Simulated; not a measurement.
The numbers below are computed, except where a source is named.
All-electron atom: Pu LXXVIII in [Ne] 3s2 3p5 (the NIST ground configuration). Code: a radial shooting solver on a logarithmic mesh with Libxc functionals. Model: scalar-relativistic Kohn-Sham, PBEsol, spin-polarised, spherical densities, finite nucleus; open shells are filled with parallel spins first (spin-orbit coupling, left out, can overturn this in heavy ions); Fermi nuclear charge, rms radius 5.8948 fm.

Radial electron density D(r) = 4 pi r^2 rho(r):

r (bohr)  D(r) (e/bohr)  spin D(r)
0.001395          37.05    0.00128
0.00156           42.27    0.00198
0.001731          47.61    0.00290
0.001921          53.43    0.00421
0.002148          60.22    0.00621
0.002384          66.98    0.00883
0.002645          74.13     0.0125
0.002958          82.17     0.0180
0.003283          89.85     0.0251
0.003672          98.17     0.0357
0.004074          105.8     0.0494
0.004521          113.0     0.0679
0.005056          120.2     0.0951
0.00561           125.9      0.129
0.006225          130.6      0.175
0.006963          134.1      0.241
0.007726          135.7      0.321
0.008573          135.8      0.425
0.009589          134.1      0.569
0.01064           131.2      0.738
0.0119            127.0      0.963
0.01321           122.9       1.22
0.01465           119.2       1.51
0.01639           116.9       1.88
0.01819           117.0       2.25
0.02018           120.0       2.62
0.02257           126.6       3.00
0.02504           135.5       3.28
0.02801           146.9       3.45
0.03108           157.2       3.44
0.03449           165.1       3.21
0.03858           168.4       2.70
0.0428            164.8       2.03
0.0475            154.0       1.25
0.05312           135.6      0.479
0.05895           114.7     0.0397
0.06541           93.79     0.0877
0.07316           75.45      0.861
0.08118           65.11       2.27
0.0908            61.81       4.33
0.1007            64.03       6.36
0.1118            67.66       8.04
0.125             68.72       8.97
0.1387            64.38       8.77
0.154             54.70       7.65
0.1722            40.56       5.79
0.1911            27.11       3.93
0.212             15.91       2.34
0.2371            7.652       1.15
0.2631            3.308      0.504
0.2943            1.112      0.173
0.3266           0.3333     0.0527
0.3624          0.08157     0.0131
0.4053          0.01394    0.00229
0.4497         0.002091   0.000349

D(r) has 3 maxima, at r = 0.00817, 0.0386, 0.121 bohr, and minima at 0.0172, 0.0901 bohr, inside which lie 1.87, 10.41 electrons.

Time and hardware: the run behind this took 0.1 s of wall time on one thread (processor not recorded).
